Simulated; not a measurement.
Saddle point of CH8FNSi, closed shell (CH₅N ([CH3][NH2]) + SiH₃F ([F][SiH3]) → CH₇NSi ([CH3][NH][SiH3]) + HF; bonds formed: Si1–N7, F2–H6; bonds broken: Si1–F2, H6–N7), PBE0-D4/def2-TZVP structure:

```tsv
atom	x (Å)	y (Å)	z (Å)
Si1	-1.2893	0.4594	-0.0758
F2	-1.0923	-0.8054	1.7081
H3	-1.1336	1.1802	-1.3905
H4	-1.1572	1.5342	0.9257
H5	-2.5460	-0.2971	-0.2284
H6	-0.1604	-0.9878	0.8949
N7	0.2151	-0.6087	-0.1514
C8	1.5069	0.0758	-0.2016
H9	0.1429	-1.3171	-0.8731
H10	1.5864	0.7401	0.6589
H11	1.6045	0.6720	-1.1109
H12	2.3229	-0.6456	-0.1558
```

Energies are electronic, without zero-point energy. Barriers and step energies count from the start structure reached by relaxing down the imaginary mode; all methods use the PBE0-D4 structures, on which another method's saddle can fall below an end. Program: an electronic-structure code. Basis: def2-TZVPP, with def2-QZVPP for the basis limit. Cores are frozen in the correlated methods. B3LYP uses VWN-RPA correlation. Extrapolation: Hartree–Fock as exp(−7.88 √X), correlation as X^−2.97.

```json
{"method": "SPW92", "barrier (kJ/mol)": "78.9", "step energy (kJ/mol)": "50.9"}
{"method": "PBE-D4", "barrier (kJ/mol)": "97.5", "step energy (kJ/mol)": "50.5"}
{"method": "BLYP-D4", "barrier (kJ/mol)": "107.4", "step energy (kJ/mol)": "51.7"}
{"method": "r2SCAN-D4", "barrier (kJ/mol)": "112.1", "step energy (kJ/mol)": "60.5"}
{"method": "B97M-V", "barrier (kJ/mol)": "?", "step energy (kJ/mol)": "71.2"}
{"method": "PBE0-D4", "barrier (kJ/mol)": "?", "step energy (kJ/mol)": "53.7"}
{"method": "B3LYP-D4", "barrier (kJ/mol)": "116.6", "step energy (kJ/mol)": "54.8"}
{"method": "r2SCAN0-D4", "barrier (kJ/mol)": "?", "step energy (kJ/mol)": "60.8"}
{"method": "BHLYP-D4", "barrier (kJ/mol)": "131.7", "step energy (kJ/mol)": "61.0"}
{"method": "CAM-B3LYP-D4", "barrier (kJ/mol)": "116.6", "step energy (kJ/mol)": "57.3"}
{"method": "wB97X-V", "barrier (kJ/mol)": "118.2", "step energy (kJ/mol)": "59.7"}
{"method": "wB97M-V", "barrier (kJ/mol)": "119.1", "step energy (kJ/mol)": "62.5"}
{"method": "B2PLYP", "barrier (kJ/mol)": "120.1", "step energy (kJ/mol)": "56.7"}
{"method": "PBE-QIDH", "barrier (kJ/mol)": "118.9", "step energy (kJ/mol)": "56.7"}
{"method": "RPA on PBE", "barrier (kJ/mol)": "122.9", "step energy (kJ/mol)": "58.2"}
{"method": "HF", "barrier (kJ/mol)": "164.0", "step energy (kJ/mol)": "66.3"}
{"method": "MP2", "barrier (kJ/mol)": "118.5", "step energy (kJ/mol)": "54.7"}
{"method": "CCSD", "barrier (kJ/mol)": "130.6", "step energy (kJ/mol)": "58.9"}
{"method": "CCSD(T)", "barrier (kJ/mol)": "123.6", "step energy (kJ/mol)": "57.3"}
```

Fill in the withheld barriers. (To be estimated.)

By the calculation: r2SCAN0-D4 119.9; B97M-V 131.1; PBE0-D4 110.4 kJ/mol. Each is the energy of the saddle less that of the start structure, by the same method.

For comparison, the barrier by CCSD(T) at an estimated basis limit (MP2 extrapolated from triple and quadruple zeta, plus CCSD(T) − MP2 in triple zeta) is 121.1 kJ/mol.

No T1 diagnostic of these runs exceeds 0.012.

The step is the kind of exchange with an N–H group that builds nitride films in atomic layer and chemical vapour deposition.

Labels in which every atom is bracketed show which atoms are joined, not bond orders.

For scale, one of the runs: CCSD(T)/def2-TZVPP, 247 basis functions, launched by `dft run in.yaml --threads 4 --pin off --events-out ev --progress --plain --max-ram 9574MiB`. Hardware: 4 CPU threads of an Arm Neoverse V2, shared host. Wall time 99 s; peak host memory 5.2 GiB.
